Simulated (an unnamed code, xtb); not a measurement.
One start relaxed at several levels (xtb for GFN2-xTB, else the unnamed code in def2-TZVP; the unnamed code runs unrestricted): F2H3Si2, drawn as F[Si](F)[SiH3].

```xyz
7

Si    -0.0172    -0.6956     0.6258
F      1.3420     1.1471    -1.6308
F     -1.1985     1.8913    -0.8732
Si    -0.1867     0.5822    -1.1982
H     -1.3501    -1.1874     1.0046
H      0.5443     0.0992     1.7281
H      0.8663    -1.8367     0.3436
```
Charge 0, spin multiplicity 2.

Bonds are judged by distance (1.2 times the sum of covalent radii, 1.32 for bridging hydrogen, 1.5 where pieces are held stiffly; atoms across a flat four-ring of two O, N, S or halogen bridges, and doubly bridged s-block atoms, are not joined).

The multiplicity alone is fixed; the levels may sit in different spatial states.

```csv
level,first stationary point,lowering from it (kcal/mol),final structure,point group,F–Si bonds (Å),Si–Si bonds (Å),Si–H bonds (Å),lowest mode (cm⁻¹),"rough cost (core-s, shared machine)"
GFN2-xTB,minimum,0.0,same bonds,Cs,1.622,2.293,1.464 to 1.467,70,-
PBE,minimum,0.0,same bonds,Cs,1.622,2.390,1.494 to 1.497,89,100
PBE0,minimum,0.0,same bonds,Cs,1.600,2.372,1.485 to 1.487,89,200
```

GFN2-xTB: Another start of this set ends 4.54 kcal/mol lower at this level (F[SiH][SiH2]F; C1).
GFN2-xTB: This xTB method has no spin polarisation; the multiplicity only sets the occupations.
PBE: Another start of this set ends 1.28 kcal/mol lower at this level (F[SiH](F)[SiH2]; C1).
PBE, PBE0: At the end point <S²> = 0.75.
PBE0: Another start of this set ends 2.74 kcal/mol lower at this level (F[SiH](F)[SiH2]; C1).
